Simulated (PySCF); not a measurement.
## $^{33}$S chemical shifts

No relativistic terms, averaged over atoms made equivalent by symmetry, fast rotation or ring inversion, in vacuum, single conformer. GFN2-xTB geometry; shieldings: GIAO PBE0/pcSseg-1; PySCF 2.14.0 with density-fitted response routines.

Shieldings were converted by a linear fit to measured shifts: $^{33}$S (scatter 33.3 ppm rms vs sulfate, solution or neat liquid). A few per cent of atoms miss by over 2 rms, more outside the fitted compound classes.

Q: Give the $^{33}$S shifts of `C=CP(C)(C)=S`.

A: 
```json
{"compound": "C=CP(C)(C)=S", "environment": "sulfur bonded to P", "δ (ppm)": "-568"}
```

Q: Match the shifts -174, -305, -457, -524, -574 ppm to `C=C(C)[P@H](C)=S`, `C[C@@H]1CC[P@@H]1=S`, `CSCO[SiH2]O[SiH3]`, `CO[Si@@H](O[SiH3])SC`, `Fc1cc2sccc2[nH]1`.

A: -174: Fc1cc2sccc2[nH]1 (aromatic ring sulfur); -305: CSCO[SiH2]O[SiH3] (sulfide sulfur); -457: CO[Si@@H](O[SiH3])SC (sulfur bonded to C, Si); -524: C[C@@H]1CC[P@@H]1=S (sulfur bonded to P); -574: C=C(C)[P@H](C)=S (sulfur bonded to P).

Time and hardware: 6 timed runs behind this (PBE0/pcSseg-1 NMR shielding; inputs of 13 to 17 atoms) took 19 s to 1.9 min of wall time each (median 57 s), on one thread of Arm Neoverse V1 or Intel Xeon at 2.5 GHz (where recorded). Some hosts were shared with other jobs.
